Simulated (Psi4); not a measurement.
C2H6B, charge +1, singlet, at a GFN2-xTB geometry (a state made from the parent by changing its charge); MP2/STO-3G run with Psi4.

The Psi4 input:
```
memory 2 GB

molecule mol {
1 1
C     1.466451   -0.103800    0.026186
B     0.000000    0.000000   -0.000000
C    -1.466451    0.103800   -0.026186
H     1.842185   -0.954529   -0.554860
H     1.962208    0.784280   -0.383778
H     1.864918   -0.231041    1.039875
H    -1.958855   -0.698401    0.536436
H    -1.877252    0.056299   -1.041823
H    -1.833204    1.043393    0.404150
}

set {
  basis sto-3g
  reference rhf
}

energy('mp2')
print_variables()
```

Output, abridged:

```
    SCF Algorithm Type (re)set to DF.

   => Loading Basis Set <=

    Name: STO-3G
    Role: ORBITAL
    Keyword: BASIS

         ---------------------------------------------------------
                                   SCF
               by Justin Turney, Rob Parrish, Andy Simmonett
                          and Daniel G. A. Smith
                              RHF Reference
         ---------------------------------------------------------

  ==> Geometry <==

    Molecular point group: c1
    Full point group: C1

    Geometry (in Angstrom), charge = 1, multiplicity = 1:

       Center              X                  Y                   Z               Mass
    ------------   -----------------  -----------------  -----------------  -----------------
         C            1.466451000000    -0.103800024547     0.026186000000    12.000000000000
         B           -0.000000000000    -0.000000024547    -0.000000000000    11.009305360000
         C           -1.466451000000     0.103799975453    -0.026186000000    12.000000000000
         H            1.842185000000    -0.954529024547    -0.554860000000     1.007825032230
         H            1.962208000000     0.784279975453    -0.383778000000     1.007825032230
         H            1.864918000000    -0.231041024547     1.039875000000     1.007825032230
         H           -1.958855000000    -0.698401024547     0.536436000000     1.007825032230
         H           -1.877252000000     0.056298975453    -1.041823000000     1.007825032230
         H           -1.833204000000     1.043392975453     0.404150000000     1.007825032230

  Running in c1 symmetry.

  Rotational constants: A =      2.72677  B =      0.21982  C =      0.21982 [cm^-1]
  Rotational constants: A =  81746.58031  B =   6590.08322  C =   6590.08310 [MHz]
  Nuclear repulsion =   61.249727478237872

  Charge       = 1
  Multiplicity = 1
  Electrons    = 22
  Nalpha       = 11
  Nbeta        = 11

  ==> Algorithm <==

  SCF Algorithm Type is DF.
  DIIS enabled.
  MOM disabled.
  Fractional occupation disabled.
  Guess Type is SAD.
  Energy threshold   = 1.00e-08
  Density threshold  = 1.00e-08
  Integral threshold = 1.00e-12

  ==> Primary Basis <==

  Basis Set: STO-3G
    Blend: STO-3G
    Number of shells: 15
    Number of basis functions: 21
    Number of Cartesian functions: 21
    Spherical Harmonics?: true
    Max angular momentum: 1

   => Loading Basis Set <=

    Name: (STO-3G AUX)
    Role: JKFIT
    Keyword: DF_BASIS_SCF

[...]
  @DF-RHF Final Energy:  -102.44659124515742
    Total Energy =                       -102.4465912451574212
[...]

  //>>>>>>>>>>>>>>>>>>>>>>>>>>>>>>>>>>>//
  //               DFMP2               //
  //<<<<<<<<<<<<<<<<<<<<<<<<<<<<<<<<<<<//

   => Loading Basis Set <=

    Name: (STO-3G AUX)
    Role: RIFIT
    Keyword: DF_BASIS_MP2

	 --------------------------------------------------------
	                          DF-MP2
	      2nd-Order Density-Fitted Moller-Plesset Theory

	        Rob Parrish, Justin Turney, Andy Simmonett,
	           Ed Hohenstein, and C. David Sherrill
	 --------------------------------------------------------

   => Auxiliary Basis Set <=

  Basis Set: (STO-3G AUX)
    Blend: DEF2-SVP-RI
    Number of shells: 84
    Number of basis functions: 228
    Number of Cartesian functions: 255
    Spherical Harmonics?: true
    Max angular momentum: 3

	 --------------------------------------------------------
	                 NBF =    21, NAUX =   228
	 --------------------------------------------------------
	   CLASS    FOCC     OCC    AOCC    AVIR     VIR    FVIR
	   PAIRS       0      11      11      10      10       0
	 --------------------------------------------------------

	-----------------------------------------------------------
	 ==================> DF-MP2 Energies <====================
	-----------------------------------------------------------
	 Reference Energy          =    -102.4465912451574212 [Eh]
	 Singles Energy            =      -0.0000000000000000 [Eh]
	 Same-Spin Energy          =      -0.0173019670201254 [Eh]
	 Opposite-Spin Energy      =      -0.1179814826244952 [Eh]
	 Correlation Energy        =      -0.1352834496446206 [Eh]
	 Total Energy              =    -102.5818746948020390 [Eh]
	-----------------------------------------------------------
	 ================> DF-SCS-MP2 Energies <==================
	-----------------------------------------------------------
	 SCS Same-Spin Scale       =       0.3333333333333333 [-]
	 SCS Opposite-Spin Scale   =       1.2000000000000000 [-]
	 SCS Same-Spin Energy      =      -0.0057673223400418 [Eh]
	 SCS Opposite-Spin Energy  =      -0.1415777791493943 [Eh]
	 SCS Correlation Energy    =      -0.1473451014894361 [Eh]
	 SCS Total Energy          =    -102.5939363466468564 [Eh]
	-----------------------------------------------------------

  Variable Map:
  ----------------------------------------------------------------------------
[...]
  Array Variable Map:
  ----------------------------------------------------------------------------
[...]
[...]
```
